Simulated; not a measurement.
C2H3BClNO2 (`BOC(Cl)OC#N`), relaxed with RKS PBE-D4/def2-SVP in the Gaussian-basis code of the program from a rough embedded geometry. The force threshold is 0.03 eV/Å; the program also tests the step.

Charge 0, multiplicity 1.

Start:

```xyz
10

B    -1.780    0.081   -0.294
O    -0.742   -0.764   -1.003
C     0.570   -0.337   -0.690
Cl    1.654   -0.965   -1.841
O     0.921   -0.740    0.621
C     1.327    0.167    1.588
N     1.627    0.943    2.395
H    -2.098   -0.254    0.832
H    -2.149    1.053   -0.775
H     0.668    0.818   -0.831
```

(1) By how much does the energy fall, and how many steps does the optimiser take? (Best estimate.)

(2) Which bonds change most? (Best estimate.)

(3) Give the relaxed structure. (An estimate is asked.)

Answers

(1) The program gave: 33.52 kcal/mol, in 31 steps, 2 of them rejected.

(2) The calculation gave: B1–O2 from 1.515 to 1.370 Å; C3–Cl4 from 1.701 to 1.792 Å; O5–C6 from 1.387 to 1.301 Å; B1–H9 from 1.146 to 1.218 Å.

(3) The calculation gave: 
```xyz
10

B    -2.015   -0.141   -0.572
O    -0.846   -0.791   -0.279
C     0.355   -0.125   -0.224
Cl    1.484   -0.755   -1.464
O     0.862   -0.383    1.095
C     1.959    0.231    1.429
N     2.941    0.767    1.791
H    -3.007   -0.831   -0.602
H    -1.991    1.057   -0.790
H     0.259    0.971   -0.384
```
